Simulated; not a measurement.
An input meant for GaH2(OH) (GaOH₃) (charge 0, singlet; atoms displaced at random, 0.15 Å in each coordinate).

```yaml
crystal:
  periodic: [false, false, false]
  atoms:
    - {symbol: Ga, position_ang: [0.347009, 0.771582, -0.011117]}
    - {symbol: H, position_ang: [1.841996, 0.641303, -0.251012]}
    - {symbol: H, position_ang: [-1.005539, 1.385889, -0.449548]}
    - {symbol: O, position_ang: [-0.285798, -1.349029, 0.392101]}
    - {symbol: H, position_ang: [-1.020798, -1.222203, 0.251036]}
basis:
  gaussian: {orbitals: def2-SVP}
hamiltonian: {xc: {name: HF}}
correlation: {active_space: {window: {electrons: 6, orbitals: 2}}}
accuracy: high
scf: {lower_state_search: light}
```

```sh
$ dft run in.yaml --threads 4 --pin off --events-out ev --progress --plain --max-ram 3916MiB
```

It prints (some lines left out):

```
Functional definition: HF
  name "HF"
  cite "Fock, Z. Phys. 61, 126 (1930) doi:10.1007/BF01340294"
  parent pbe
  exchange = exact_x
  correlation = 0
1208 factors; integrals over basis functions are off by at most 4.5e-9 eV
mean field evaluation 1: about -54402.7774 eV, gradient 4.5e1 eV
mean field evaluation 2: about -54402.8073 eV, gradient 4.5e1 eV
mean field evaluation 4: about -54407.1814 eV, gradient 2.7e0 eV
mean field evaluation 8: about -54407.2324 eV, gradient 3.7e-1 eV
mean field evaluation 16: about -54407.2335 eV, gradient 1.8e-8 eV
mean field -54407.23354938 eV, -1999.4289543923 hartree, gradient 4.9e-8 eV, S^2 0.000000; 0 other end points of the search recorded, 0 dependent functions left out
reference -54407.23354938 eV, -1999.4289543923 hartree; 21, 21 occupied and 40, 40 virtual orbitals, 1208 factors
Error: 6 electrons in 2 orbitals form no window around the highest filled level of the reference
```

**Question.** Something in this input is off. What?

**Answer.** The active space doesn't fit the electrons. The run stopped with an error.

The calculation behind this (5 atoms in its input) lasted 0.4 s of wall time on 4 threads of Arm Neoverse V2. The host was shared, and the program was a development build.
